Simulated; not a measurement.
The numbers below are computed, except where a source is named.
All-electron atom: Es XCIV in [He] 2s2 2p2 (the NIST ground configuration).

Code: a radial shooting solver on a logarithmic mesh with Libxc functionals. Model: non-relativistic Kohn-Sham, LB94 model potential, spin-polarised, spherical densities, point nucleus; open shells are filled with parallel spins first (spin-orbit coupling, left out, can overturn this in heavy ions); relativity is left out, which matters for an element this heavy.

Energy parts (eV):
part                  energy
kinetic            391347.87
electron-nucleus  -791311.61
Hartree             11570.49
(The LB94 potential has no energy functional, so no total or exchange-correlation energy is given.)

Orbitals (lengths in bohr, moments of r in powers of bohr; r(max) is where P^2 peaks):
orbital	occ.	eigenvalue (eV)	<r>	r(max)	<r^2>
1s down	1	-129067.6	0.01523	0.01013	0.0003093
1s up	1	-129046.6	0.01523	0.01013	0.0003095
2s up	1	-31100.43	0.06192	0.05380	0.004475
2s down	1	-31000.76	0.06199	0.05384	0.004486
2p up	2	-30799.44	0.05192	0.04138	0.003240
2p down	0	-30704.58	0.05193	0.04134	0.003244

The highest occupied level is 2p up at -30799 eV. Spin moment in Bohr magnetons: 2. Summed over all electrons, <r^2> = 0.01606 bohr^2, which gives a Langevin (diamagnetic) susceptibility term of -0.0127 x 10^-6 cm^3/mol. The electron density at the nucleus is 6.858e+05 e/bohr^3. The spin density at the nucleus is 70.4 e/bohr^3 (1s -41.0, 2s 111.4). For comparison, the ionisation energy in NIST's Atomic Spectra Database is 37400 eV (theoretical). In exact Kohn-Sham theory the highest level is minus the ionisation energy, but local and semilocal functionals leave it too shallow, through self-interaction and a potential that decays too fast; potentials with the right tail come closer. The density falls to 0.001 e/bohr^3 at r = 0.24 bohr.

Run time: the run behind this took 0.08 s on one thread (processor not recorded).
